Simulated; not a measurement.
Values are calculated unless marked as measured or tabulated.
The nuclear charge of neutral neptunium is varied continuously with 93 electrons held in [Rn] 5f4 6d1 7s2. Level of theory: Dirac Kohn-Sham, PBE, spin-unpolarised, spherical densities, finite nucleus; open shells fill j = l - 1/2 first; Fermi nuclear charge, rms radius 5.7436 fm (a radial shooting solver on a logarithmic mesh with Libxc functionals). By the Hellmann-Feynman theorem dE/dZ = E(electron-nucleus)/Z, the electronic potential at the nucleus (averaged over a nucleus of fixed radius).

Z	E (hartree)	E(electron-nucleus)/Z (hartree)	HOMO	e(HOMO) (eV)	<r> HOMO (bohr)
92.75	-28659.9835	-798.510	6d3/2	-0.932	3.425
93	-28860.0906	-802.347	6d3/2	-2.470	3.153
93.25	-29061.1579	-806.193	6d3/2	-4.199	2.961
93.5	-29263.1879	-810.049	6d3/2	-6.085	2.812
93.75	-29466.1833	-813.917	6d3/2	-8.110	2.690
94	-29670.1473	-817.797	6d3/2	-10.261	2.588

The central difference of E at Z = 93 is -802.349 hartree, to compare with the third column; the second derivative is -15.4 hartree.

Timing: 6 timed runs behind this needed 0.19 to 0.2 s of wall time each (median 0.2 s), on one thread (processor not recorded).
